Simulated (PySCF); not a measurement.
**Unknown compound**

Molecular formula: C6F6. Simulated spectra:

¹³C{¹H} NMR (computed): δ 148.6.

Level of theory: GFN2-xTB geometry, shieldings: GIAO PBE0/pcSseg-1, in PySCF 2.14 (non-relativistic, one conformer, fast rotation and ring inversion assumed for equivalent nuclei, isolated molecule).

Chemical shifts δ = σref − σ; ¹³C vs TMS, all at this level.

Q: Deduce the structure.

A: 
Rings plus π bonds: 4 (1 ring in the answer). 1 carbon signal for 6 carbons: some carbons are equivalent by symmetry or fast rotation. Carbon types of the structure: 6 × C. δC 148.6: aromatic carbon bearing fluorine; σ withdrawal by the attached heteroatom moves it downfield of the ring CH carbons.

Structure: SMILES Fc1c(F)c(F)c(F)c(F)c1F.

The data come from this structure; uniqueness wasn't tested.

Splittings by ¹⁹F in the carbon and heteronuclear signals aren't shown, as no couplings were computed. Shifts are as computed. Against solution values, carbons near 30 ppm lie about +3 ppm off and those near 130 ppm about +5 ppm. Of 1211 compounds with measured shifts, 218 miss one by over three times the rms of a fit or turn the order of signals round; such compounds aren't used in these exercises.

Time and hardware: the PBE0/pcSseg-1 NMR shielding run behind this (12 atoms in its input) took 32 s on one thread (processor not recorded).
